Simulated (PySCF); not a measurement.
The scaffold ethynyl-X carries different groups X. All species are isolated molecules in the gas phase. One relaxed conformer stands for each flexible species; it need not be the lowest. Strings in code marks are SMILES.

Computed with ωB97X-D3(BJ)/def2-TZVP // B3LYP-D3(BJ)/def2-TZVP run with PySCF. All candidates: neutral, multiplicity 1. Delta-SCF ions had no search for a lower state. Excitations are Tamm–Dancoff values on a coarser integration grid. The basis has no diffuse functions, so Rydberg states are missing or too high.

| Property | Result |
|---|---|
| dipole moment | 1.63 D |
| T1 excitation (TDA) | 4.43 eV |
| vertical ionisation energy (Delta-SCF) | 8.85 eV |

Q: Say which member has these values.
(A) `C#CS`
(B) `C#COC`
(C) `C#CSC`
(D) `C#CCC#N`

A: C, `C#CSC`. The others give `C#COC`: 2.04 D, 5.92 eV, 9.58 eV; `C#CS`: 0.88 D, 4.69 eV, 9.46 eV; `C#CCC#N`: 3.73 D, 5.67 eV, 11.11 eV
